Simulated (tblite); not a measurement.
Compound: C₂H₁₃NSi₃.
Numbering: `[CH3:1][SiH2:2][N:3]([SiH3:4])[SiH2:5][CH3:6]` (hydrogens: H7, H8, H9 on C1; H10, H11 on Si2; H12, H13, H14 on Si4; H15, H16 on Si5; H17, H18, H19 on C6)

Computed geometry: GFN2-xTB, gas phase.

Question: List the bond lengths, angles and torsions at this level.

Answer: 
```tsv
bond	length (bohr)	order
C1–Si2, Si5–C6	3.571	single
Si2–N3, N3–Si5	3.302	single
N3–Si4	3.298	single
C1–H7 and 5 like bonds	2.050	single
Si2–H10 and 3 like bonds	2.779	single
Si4–H12, Si4–H13, Si4–H14	2.766	single
```

Bonds in one row agree within 0.02 bohr and their mean is given. Orders are formal, as drawn. A selection of angles:
```tsv
angle	degrees
Si2–C1–H7	110.2
Si2–C1–H8	111.7
H7–C1–H8	107.8
C1–Si2–N3	111.7
C1–Si2–H10	109.3
N3–Si2–H10	107.9
H10–Si2–H11	110.0
Si2–N3–Si4	118.4
Si2–N3–Si5	120.5
Si4–N3–Si5	121.1
N3–Si4–H12	109.1
N3–Si4–H13	107.6
H12–Si4–H13	110.2
H12–Si4–H14	110.5
N3–Si5–H15	108.6
```

Torsions: C1–Si2–N3–Si4 -173° (antiperiplanar); Si2–N3–Si5–C6 177° (antiperiplanar). The mirror-image conformer, all signs reversed, is as good.

Of the pairs four or more bonds apart, Si5···H8 is among the closest relative to their van der Waals radii: 3.19 Å, 97 % of the sum of Bondi's values. All 3 N–Si bonds measure 1.745 to 1.748 Å. Si4 (SiH3 silicon) is tetrahedral (angles from 107.6° to 110.5°). Si2 (SiH2 silicon) is tetrahedral (angles from 107.9° to 111.7°). N3 (nitrogen bridging silicon atoms) is planar (angles 121.1°, 120.5° and 118.4°, sum 360.0°, 0.02 Å off the plane of its three neighbours).

Point group: near Cs, missed by 0.38 Å at most; the miss may be what the optimiser left on a soft mode. Its GFN2-xTB frequencies are all real (lowest 18 cm⁻¹). One conformer, not necessarily the lowest. 3 starts were optimised and ended at 0.00, 0.07 and 1.00 kcal/mol (GFN2-xTB); the lowest of these is shown.

Hardware: one thread of an Arm Neoverse V1, shared host. Cost: 1.7 s wall. These figures are those of the optimisation.
